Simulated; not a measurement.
Np+, 92 electrons, occupied as [Rn] 5f3.5 6d1 7s1.5 (fractional occupations, a model configuration).

Calculated with a radial shooting solver on a logarithmic mesh with Libxc functionals: Dirac Kohn-Sham, PBEsol, spin-unpolarised, spherical densities, point nucleus; open shells fill j = l - 1/2 first.

Energy parts (hartree):
total: -28872.1733
kinetic: 35650.9772
electron-nucleus: -74760.8176
Hartree: 10718.6516
exchange-correlation: -480.9845

Orbitals (lengths in bohr, moments of r in powers of bohr; <r^-3> diverges for s and p1/2):
orbital	occ.	eigenvalue (hartree)	<r>	<r^-3>
1s1/2	2	-4369.845	0.01342	-
2s1/2	2	-819.7253	0.05556	-
2p1/2	2	-790.5360	0.04494	-
2p3/2	4	-642.0673	0.05531	36740
3s1/2	2	-207.9084	0.1448	-
3p1/2	2	-194.6827	0.1359	-
3p3/2	4	-160.3760	0.1546	9153
3d3/2	4	-139.5972	0.1332	1631
3d5/2	6	-132.6816	0.1387	1247
4s1/2	2	-53.57165	0.3144	-
4p1/2	2	-47.60456	0.3126	-
4p3/2	4	-38.60720	0.3495	2429
4d3/2	4	-29.15406	0.3457	406.9
4d5/2	6	-27.50591	0.3567	302.7
4f5/2	6	-15.07314	0.3449	75.20
4f7/2	8	-14.63955	0.3503	70.28
5s1/2	2	-12.23992	0.6531	-
5p1/2	2	-9.90546	0.6787	-
5p3/2	4	-7.74157	0.7579	581.8
5d3/2	4	-4.33294	0.8458	81.00
5d5/2	6	-4.01076	0.8736	59.39
6s1/2	2	-2.12446	1.432	-
6p1/2	2	-1.43958	1.596	-
6p3/2	4	-1.07669	1.829	93.41
5f5/2	3.5	-0.47200	1.346	6.792
5f7/2	0	-0.43499	1.385	6.168
7s1/2	1.5	-0.36857	3.606	-
6d3/2	1	-0.33774	2.730	6.527
6d5/2	0	-0.31259	2.864	4.557

The highest occupied level is 6d3/2 at -9.190 eV. The configuration is held as typed, so some empty levels lie below it. Summed over all electrons, <r^2> = 81.44 bohr^2, which gives a Langevin (diamagnetic) susceptibility term of -64.5 x 10^-6 cm^3/mol.

Run time: the run behind this took 0.24 s on one thread (processor not recorded).
